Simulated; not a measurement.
Reactions of C7H12 (`CC1=C(C)CCC1`).

Calculated with an electronic-structure code (gas phase, PBE0-D4/def2-TZVP geometries, no zero-point term in ΔE). CBS: MP2 limit from def2 TZ/QZ plus the TZ coupled-cluster correction, frozen cores. DFT in def2-TZVPP. B3LYP here is the variant with VWN-RPA as its local correlation; programs differ in this. For Ge, Se outer-core shells are correlated without core-valence functions, which leaves a few kJ/mol of doubt a bond. Scalar relativity is left out up to krypton. One conformer a species, not always the lowest.

```tsv
reaction	ωB97X-V (kJ/mol)	ωB97M-V (kJ/mol)	B3LYP-D4 (kJ/mol)	CCSD/CBS(def2) (kJ/mol)	CCSD(T)/CBS(def2) (kJ/mol)
`CC1=C(C)CCC1` + `CC(N)F` → `CNC(C)F` + `CC1=CCCC1`	40	42	42	42	43
`CC1=C(C)CCC1` + `O[SiH](F)[SeH]` → `CO[SiH](F)[SeH]` + `CC1=CCCC1`	69	72	67	72	73
`CC1=C(C)CCC1` + `CBCN` → `CCBCN` + `CC1=CCCC1`	23	23	25	21	22
`CC1=C(C)CCC1` + `[SH][GeH]` → `C[S][GeH]` + `CC1=CCCC1`	15	15	14	13	12
```

Largest T1 diagnostic: 0.015, for `C[S][GeH]`.

Wall times of runs on species here: PBE0-D4/def2-TZVP vibrational analysis (7 runs), 21 s to 3.8 min each. They ran on 2 to 4 threads of various AMD EPYC, Arm Neoverse and Intel Xeon processors (where recorded), plus one NVIDIA H100 GPU for one of the runs. Some shared hosts and GPUs; development build.
